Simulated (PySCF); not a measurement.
# C6H7OS: g tensor and hyperfine couplings

C₆H₇OS (doublet state).
Z-matrix (Å and degrees, GFN2-xTB geometry), rows numbered from 1:
```
O 
S   1  1.4646
C   2  1.8540  1  103.99
C   3  1.3195  2  122.17  1  -107.17
C   4  1.4950  3  120.52  2    -1.70
C   5  1.5516  4  108.57  3    48.39
C   6  1.5048  5   84.39  4   -84.62
C   7  1.5049  2  113.07  1   156.56
H   3  1.0762  2  112.78  1    69.89
H   4  1.0825  3  121.62  2   178.03
H   5  1.0900  4  113.62  3  -178.92
H   6  1.0882  5  112.06  4   161.86
H   6  1.0887  5  118.31  4    32.06
H   8  1.0892  5  112.07  4  -162.27
H   8  1.0886  5  117.68  4   -33.36
```

As a line formula: `O=[S@@]1C=CC2C[C]1C2` [radical].

Method: PySCF, UKS B3LYP, pcH-1 on C H O S, non-relativistic, mean-field spin-orbit, GIAO. Isolated species at its GFN2-xTB geometry, gas phase. The geometry wasn't refined by DFT: couplings that depend on bond lengths, twists or pyramidal angles can differ widely from those at the functional's own minimum. Stability of the SCF solution: not tested.

```
g1, g2, g3        : 2.00171, 2.00247, 2.00456
g_iso             : 2.00291
Form of g         : rhombic: the two nearest values differ by 27 % of g3 − g1
⟨S²⟩              : 0.7542 (exact 0.7500)
α and β electrons : 34, 33
Total energy      : -706.10561 Eh
```

Hyperfine couplings atom by atom, in G; T1 to T3 are the principal values of the dipolar part (MHz turned into gauss with g_iso; 10 G = 1 mT):

```csv
atom,isotope,a_iso,of which spin–orbit,T1,T2,T3,Mulliken spin population
O1,17O,0.0,0.0,-0.9,0.0,0.9,-0.01
S2,33S,13.0,0.0,-1.5,-1.0,2.5,-0.01
C3,13C,16.1,0.0,-2.4,-2.1,4.6,0.06
C4,13C,-2.4,0.0,-0.8,0.1,0.7,-0.01
C5,13C,19.8,0.0,-2.4,-2.1,4.6,0.04
C6,13C,-2.9,0.0,-2.7,-1.6,4.3,-0.01
C7,13C,103.6,0.0,-24.7,-24.1,48.8,0.87
C8,13C,-4.8,0.0,-2.0,-1.0,3.1,-0.02
H9,1H,8.5,0.0,-1.4,-0.6,2.0,0.01
H10,1H,4.2,0.0,-0.6,-0.2,0.8,0.01
H11,1H,16.7,0.0,-1.5,-0.6,2.0,0.02
H12,1H,17.2,0.0,-2.0,-1.9,3.9,0.02
H13,1H,2.3,0.0,-2.0,-0.9,2.9,0.00
H14,1H,18.9,0.0,-1.9,-1.8,3.7,0.02
H15,1H,2.5,0.0,-1.7,-0.9,2.7,0.00
```

The Mulliken spin populations are largest on C7 (+0.87) and C3 (+0.06). C7 is the only atom above +0.15. The angles at C7 add up to 318.5°, so it is pyramidal.

Axes: g2 points within 10° of the S2–C7 bond.

Under fast tumbling the dipolar parts average out, and these isotropic splittings remain (the largest six): 1 × 1H (H14, I = 1/2, 2 lines) with 1.89 mT, 1 × 1H (H12, I = 1/2, 2 lines) with 1.72 mT, 1 × 1H (H11, I = 1/2, 2 lines) with 1.67 mT, 1 × 1H (H9, I = 1/2, 2 lines) with 0.85 mT, 1 × 1H (H10, I = 1/2, 2 lines) with 0.42 mT and 1 × 1H (H15, I = 1/2, 2 lines) with 0.25 mT.

The 13C coupling of C7 (290.5 MHz) shows only in satellite lines or after enrichment, since that isotope makes up about 1.07 % of natural carbon.

The 33S coupling of S2 (36.5 MHz) shows only in satellite lines or after enrichment, since that isotope makes up about 0.76 % of natural sulfur.

The PySCF run behind this (15 atoms in its input) took 3.1 min of wall time on one thread of Intel Xeon at 2.5 GHz, with a peak memory of 1 GiB. The host was shared with other jobs, which can slow a run.
